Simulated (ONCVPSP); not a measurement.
Logarithmic derivatives: Pa, ONCV

Pa (Z = 91), optimised norm-conserving Vanderbilt (ONCV), made with ONCVPSP 4.0.1 (PBE, scalar-relativistic). Core [Xe] 4f14 5d10, reference 5f2 6s2 6p6 6d1 7s2. Waves: 6s+7s: rc 2.90 bohr, ncon 4, nbas 7, qcut 4.7 1/bohr, 2 projectors; 6p: rc 3.10 bohr, ncon 4, nbas 8, qcut 5.4 1/bohr, 2 projectors, debl 0.6 Ha; 6d: rc 4.00 bohr, ncon 4, nbas 9, qcut 3.6 1/bohr, 2 projectors, debl 1.8 Ha; 5f: rc 1.80 bohr, ncon 3, nbas 8, qcut 11.3 1/bohr, local. Local part: the f channel. Core correction: polynomial model core, fcfact 0.7.

In the p channel the program set the typed energies aside and used -0.823, 0.250 Ha.

The phase is arctan(r·R′/R) of the radial function R(r), unwrapped; energies in Ha, scanned from -3 to 5 Ha. A pole is an energy at which the radial function vanishes at the test radius. The pseudo phase is shifted by a multiple of π to meet the all-electron one at the reference energy, and phase errors are pseudo minus all-electron; the curves can meet again beyond the range given. Levels narrower than the energy grid can be missing from the lists of poles. Where the grid stepped over a known ghost or core level, its pole and its step of π were put in at the level’s energy.

| channel | radius (bohr) | reference energy (Ha) | poles, all-electron | poles, pseudo | unbroken range about the reference energy with phases within 0.05 rad | phase error 1 Ha above the reference energy (rad) |
| --- | --- | --- | --- | --- | --- | --- |
| s | 2.94 | -0.15 | -1.63, 1.48 | -1.63, 1.45, 4.29 | below 2.4 | -0.002 |
| p | 3.14 | -0.82 | -0.72, 1.91 | -0.93, -0.72, 1.91 | -0.9 to 3.2 | +0.000 |
| d | 4.06 | -0.09 | 0.07, 1.50, 3.81 | 0.07, 1.50, 3.75, 4.12 | below 2.4 | +0.003 |
| f | 1.82 | -0.09 | 0.65 | 0.68 | below 1.8 | +0.012 |

Note: ghosts flagged at negative energy: s at -135.1 eV, p at -25.3 eV; GHOST(+) flagged for d at 102.8 eV. A true bound ghost makes a file unfit for plane-wave use.

Phases in the f channel:

```tsv
E (Ha)	all-electron	pseudo
-2.98	1.273	1.276
-2.76	1.256	1.259
-2.54	1.236	1.240
-2.32	1.212	1.216
-2.10	1.182	1.187
-1.88	1.144	1.150
-1.66	1.094	1.101
-1.44	1.024	1.032
-1.22	0.920	0.931
-1.00	0.751	0.764
-0.78	0.447	0.464
-0.56	-0.084	-0.070
-0.34	-0.693	-0.689
-0.12	-1.088	-1.088
0.10	-1.307	-1.306
0.32	-1.441	-1.438
0.54	-1.532	-1.527
0.76	-1.603	-1.594
0.98	-1.663	-1.649
1.20	-1.718	-1.699
1.42	-1.774	-1.748
1.64	-1.835	-1.798
1.86	-1.906	-1.853
2.08	-1.998	-1.919
2.30	-2.123	-2.000
2.52	-2.308	-2.110
2.74	-2.596	-2.264
2.96	-3.017	-2.495
3.18	-3.484	-2.833
3.40	-3.845	-3.257
3.62	-4.078	-3.649
3.84	-4.228	-3.931
4.06	-4.329	-4.118
4.28	-4.401	-4.244
4.50	-4.455	-4.332
4.72	-4.498	-4.398
4.94	-4.532	-4.448
```

Time and hardware: the ONCVPSP run behind this took 6.2 s (wall time) on one thread (processor not recorded).
